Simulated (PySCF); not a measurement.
## Electron correlation in Po⁺ (polonium, charge +1)

[Xe] 4f14 5d10 6s1 6p4, high-spin 4P determinant (an excited configuration). All numbers are calculated (PySCF 2.14, the spin-free X2C one-electron Hamiltonian (Gaussian nucleus), in x2c-TZVPPall (11s7p6d3f, 83 functions)). Frozen: [Xe] 4f14 5d10; 5 electrons correlated.

```json
{"level": "CCSD", "correlation energy (mhartree)": "-88.83"}
{"level": "(T)", "correlation energy (mhartree)": "-7.96"}
{"level": "CCSD(T)", "correlation energy (mhartree)": "-96.79"}
```

Diagnostics: T1 = 0.019, D1 = 0.0446, largest double amplitude 0.309.

Q: Is a single reference adequate?

A: Not fully. Spin-orbit coupling is strong in this species (close to jj coupling), so the high-spin LS determinant is a model state, not a physical level. A double-excitation amplitude exceeds 0.15, a sign of near-degeneracy.

Spin-orbit coupling is strong in this species, so the high-spin LS determinant is a model state.
